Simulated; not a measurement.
Start from `B[CH](C)[GeH3]` and change one atom or group to get `B[CH](O)[GeH3]`.

PBE0-D4/def2-TZVP geometries, multiplicity 1. Each molecule was computed in one conformer, which needn't be the lowest.

Scalar relativity is left out up to krypton.

```
                                          property  `B[CH](C)[GeH3]`
             HOMO–LUMO gap (B3LYP/def2-TZVPP) / eV              6.71
             HOMO energy (ωB97M-V/def2-TZVPP) / eV            -10.21
             LUMO energy (ωB97M-V/def2-TZVPP) / eV              0.93
               LUMO energy (B3LYP/def2-TZVPP) / eV             -1.13
size of the dipole moment (ωB97M-V/def2-TZVPP) / D              1.18
           HOMO–LUMO gap (ωB97M-V/def2-TZVPP) / eV             11.14
```

**Question.** What does the change do to each property? (Estimate.)

**Answer.** The program gave:
| property | `B[CH](O)[GeH3]` | shift |
| --- | --- | --- |
| HOMO–LUMO gap (B3LYP/def2-TZVPP) / eV | 6.36 | -0.35 |
| HOMO energy (ωB97M-V/def2-TZVPP) / eV | -9.52 | 0.69 |
| LUMO energy (ωB97M-V/def2-TZVPP) / eV | 1.25 | 0.32 |
| LUMO energy (B3LYP/def2-TZVPP) / eV | -0.81 | 0.32 |
| size of the dipole moment (ωB97M-V/def2-TZVPP) / D | 2.48 | 1.30 |
| HOMO–LUMO gap (ωB97M-V/def2-TZVPP) / eV | 10.77 | -0.37 |

With PBE0 the HOMO rises by 0.66 eV and the LUMO rises by 0.31 eV, so the gap narrows by about 0.35 eV. PBE moves the HOMO by 0.69 eV and ωB97M-V by 0.69 eV. Dipoles are sizes alone; their direction can turn.

B3LYP here is the variant with VWN-RPA as its local correlation; programs differ in this.

Positive LUMOs are unbound, so they and the gaps depend on the basis.

Wall times of runs on species here (11 to 13 atoms): PBE0-D4/def2-TZVPP single point (2 runs), 1.8 to 3.6 s each; B97M-V/def2-TZVPP single point, 10 s; wB97M-V/def2-TZVPP single point (2 runs), 5.5 to 15 s each; PBE0-D4/def2-TZVP relaxation (2 runs), 32 to 43 s each; PBE0-D4/def2-TZVP vibrational analysis, 2.5 min. They ran on 4 threads of Arm Neoverse V1 or Intel Xeon 6975P-C (where recorded). Some hosts were shared, and the program was a development build.
